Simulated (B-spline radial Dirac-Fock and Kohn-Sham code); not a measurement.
## Subshell cross sections of Md⁷⁺, photon energy 3760 eV

System: the Md⁷⁺ ion, 1s2 2s2 2p6 3s2 3p6 3d10 4s2 4p6 4d10 4f14 5s2 5p6 5d10 5f8 6s2 6p6.

These are calculated numbers from a radial atomic solver; the model is the independent-particle Dirac-Slater model, thresholds from Dirac-Fock. The asymmetry parameter β is from the dipole term alone. Kinetic energies are from the vacuum level. Open shells are spread statistically over j, without multiplet splitting.

The last column is dσ/dΩ = σ/(4π) · [1 + β P₂(cos θ)] at θ = 0° from the polarisation vector of linearly polarised light.

```csv
subshell,electrons,binding (eV),kinetic (eV),σ (kb),β,dσ/dΩ (kb/sr)
4s,2,2156.9,1603.1,8.71,1.46,1.70
4p1/2,2,1953.1,1806.9,9.85,1.41,1.89
4p3/2,4,1555.2,2204.8,33.1,1.37,6.25
4d3/2,4,1236.3,2523.7,41.7,1.19,7.27
4d5/2,6,1166.0,2594.0,58.0,1.34,10.8
4f5/2,6,744.5,3015.5,32.1,1.09,5.33
4f7/2,8,725.5,3034.5,39.6,1.07,6.52
5s,2,599.6,3160.4,2.87,1.55,0.581
5p1/2,2,512.8,3247.2,3.16,1.63,0.663
5p3/2,4,409.4,3350.6,9.08,1.53,1.83
5d3/2,4,279.4,3480.6,9.12,1.35,1.70
5d5/2,6,263.6,3496.4,12.5,1.43,2.41
5f5/2,3.43,120.0,3640.0,2.66,1.13,0.451
5f7/2,4.57,117.3,3642.7,3.26,1.10,0.544
6s,2,173.2,3586.8,0.713,1.56,0.145
6p1/2,2,141.5,3618.5,0.722,1.67,0.153
6p3/2,4,119.0,3641.0,1.95,1.56,0.398
```

Branching ratios of the spin-orbit partners (statistical value in brackets): 4p 3.37 (2.00), 4d 1.39 (1.50), 4f 1.23 (1.33), 5p 2.87 (2.00), 5d 1.37 (1.50), 5f 1.22 (1.33), 6p 2.70 (2.00).
